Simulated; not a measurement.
Relaxation of a periodic cell of 19 atoms, KB$_{9}$N$_{9}$ (surface hBN monolayer, adsorbate K), to a largest force component of 0.03 eV/Å in at most 60 steps.

Theory: DFT r2SCAN, scalar-relativistic, plane waves, PAW. Settings: cutoff 500 eV, k mesh 2x2x1, gaussian smearing 0.02 eV, spin collinear.

```xyz
19
Lattice="7.5300 0.0000 0.0000 -3.7650 6.5212 0.0000 0.0000 0.0000 11.0000" Properties=species:S:1:pos:R:3
B 0.000 0.000 1.000
N 1.255 0.725 1.000
B -1.255 2.174 1.000
N 0.000 2.898 1.000
B -2.510 4.347 1.000
N -1.255 5.072 1.000
B 2.510 0.000 1.000
N 3.765 0.725 1.000
B 1.255 2.174 1.000
N 2.510 2.898 1.000
B 0.000 4.347 1.000
N 1.255 5.072 1.000
B 5.020 0.000 1.000
N 6.275 0.725 1.000
B 3.765 2.174 1.000
N 5.020 2.898 1.000
B 2.510 4.347 1.000
N 3.765 5.072 1.000
K 4.221 5.309 3.750
```

Task: Where does it end, and by what steps?

Result: It converged. The force dipped under the threshold on the way, but the program's further checks kept it going. Limits of this set-up: coarse k mesh, slab without dipole correction, a typed lattice constant that wasn't relaxed here. After 7 steps the energy has fallen by 0.197 eV; K19 moved furthest, 0.88 Å. Parted: N18–K19 (2.80 → 3.70 Å).

| step | energy less start (eV) | largest force component (eV/Å) | accepted |
| --- | --- | --- | --- |
| 0 | 0.0000 | 0.775 | yes |
| 1 | -0.1234 | 0.300 | yes |
| 2 | -0.1688 | 0.158 | yes |
| 3 | -0.1878 | 0.068 | yes |
| 4 | -0.1947 | 0.026 | yes |
| 5 | -0.1964 | 0.011 | yes |
| 6 | -0.1968 | 0.009 | yes |
| 7 | -0.1969 | 0.014 | yes |

```xyz
19
Lattice="7.5300 0.0000 0.0000 -3.7650 6.5212 0.0000 0.0000 0.0000 11.0000" Properties=species:S:1:pos:R:3
B -0.012 -0.005 0.951
N 1.244 0.717 0.958
B -1.265 2.167 0.951
N -0.011 2.891 0.952
B -2.519 4.339 0.951
N -1.266 5.065 0.958
B 2.501 -0.006 0.951
N 3.754 0.718 0.947
B 1.244 2.168 0.954
N 2.499 2.891 0.951
B -0.010 4.340 0.954
N 1.244 5.065 0.951
B 5.008 -0.007 0.948
N 6.264 0.718 0.951
B 3.753 2.166 0.948
N 5.009 2.891 0.951
B 2.496 4.339 0.956
N 3.754 5.065 0.972
K 4.417 5.435 4.594
```

Whether the end is a true minimum wasn't checked by a vibrational analysis.

The run took 3.1 min on 4 threads of Intel(R) Xeon(R) 6975P-C (Granite Rapids) (shared host), peak memory 2.3 GiB.
